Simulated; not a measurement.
Molecule: BNH$_{4}$, net charge 0, triplet state. 
Coordinates optimised at B3LYP-D3(BJ)/def2-TZVP:
```xyz
6

B     -0.7870    -0.0736    -0.2274
N      0.6269    -0.0138     0.0546
H     -1.4639    -0.5859     0.6735
H     -1.3479     1.0296    -0.2511
H      1.0217     0.4301     0.8798
H      1.3373    -0.4091    -0.5469
```
Charge 0, spin multiplicity 3.

Basis-set convergence of Hartree-Fock and CCSD correlation energies (hartree) with the program. Cores are frozen in MP2, double hybrids, RPA and coupled cluster. Open shells: UHF or UKS. Spin-orbit coupling is left out. Non-relativistic.

| basis | functions | E(HF) | E(corr, CCSD) |
|---|---|---|---|
| def2-SVP | 48 | -81.27954 | -0.28228 |
| def2-TZVPP | 118 | [?] | [?] |

### Question
Complete the blanks.

### Answer

- def2-TZVPP, E(HF): -81.37501
- def2-TZVPP, E(corr, CCSD): -0.33822
